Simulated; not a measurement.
Reactions of `[CH3][AlH][NH][SiH2]C`.

Calculated with an electronic-structure code (gas phase, PBE0-D4/def2-TZVP geometries, no zero-point term in ΔE). CCSD(T)/CBS is the MP2 limit (def2-TZVPP, def2-QZVPP) plus CCSD(T) − MP2 in def2-TZVPP, frozen cores. This one scheme is used for every species. Functionals use def2-TZVPP. Elements past krypton have def2 core potentials. For Ge, I, In, Se, Sn, Te outer-core shells are correlated without core-valence functions, which leaves a few kJ/mol of doubt a bond. Scalar relativity is left out up to krypton. One conformer a species, not always the lowest. Close contacts that the SMILES don't draw, and that count in the energies: S···B 2.15 Å in `CBCS`; S···Al 2.50 Å in `[CH3][AlH][CH2]S`.

```csv
reaction,HF/CBS(def2) (eV),PBE-D4 (eV)
`[CH3][AlH][NH][SiH2]C` + `NC(F)[SiH2]Cl` → `C[SiH2]C(N)F` + `[CH3][AlH][NH][SiH2]Cl`,-0.15,-0.14
`[CH3][AlH][NH][SiH2]C` + HI → `[CH3][AlH][I]` + `C[SiH2]N`,-0.65,-0.55
`[CH3][AlH][NH][SiH2]C` + `CBCS` → `[CH3][AlH][CH2]S` + `CBN[SiH2]C`,-0.30,-0.23
`[CH3][AlH][NH][SiH2]C` + `[NH2][In]([NH2])[OH]` → `C[O][In]([NH2])[NH2]` + `C[SiH2][NH][AlH2]`,0.93,1.08
`[CH3][AlH][NH][SiH2]C` + `C[SeH]` → `[CH3][AlH][Se]C` + `C[SiH2]N`,-0.11,-0.19
`[CH3][AlH][NH][SiH2]C` + `BO` → `[CH3][AlH][BH]O` + `C[SiH2]N`,1.72,1.50
`[CH3][AlH][NH][SiH2]C` + `OC[S][GeH3]` → `[CH3][AlH][S][GeH3]` + `C[SiH2]NCO`,-0.30,-0.23
`[CH3][AlH][NH][SiH2]C` + `[SiH3][TeH]` → `[CH3][AlH][Te][SiH3]` + `C[SiH2]N`,-0.17,-0.28
`[CH3][AlH][NH][SiH2]C` + `CB(C)N` → `CNB(C)C` + `C[SiH2][NH][AlH2]`,0.77,0.82
`[CH3][AlH][NH][SiH2]C` + `O[SiH2][SiH2][SnH3]` → `[CH3][AlH][SiH2][SnH3]` + `C[SiH2]N[SiH2]O`,0.09,0.23
```

Problem. Give the CCSD(T)/CBS values in the same order. (Best estimate.)

Solution. Computed: -0.16, -0.56, -0.21, 1.12, -0.15, 1.65, -0.22, -0.25, 0.84, 0.19 eV.

Largest T1 diagnostic: 0.015, for `[NH2][In]([NH2])[OH]`.

Wall times of runs on species here (2 to 15 atoms): PBE-D4/def2-TZVPP single point (27 runs), 0.4 to 10 s each on 2 to 4 threads, plus one NVIDIA H100 GPU for one of the runs; CCSD(T)/def2-TZVPP single point (27 runs), 0.8 s to 15 min each on 2 to 4 threads, plus one NVIDIA H100 GPU for one of the runs. They ran on various AMD EPYC, Arm Neoverse and Intel Xeon processors (where recorded). Some hosts and some GPUs were shared, and the program was a development build.
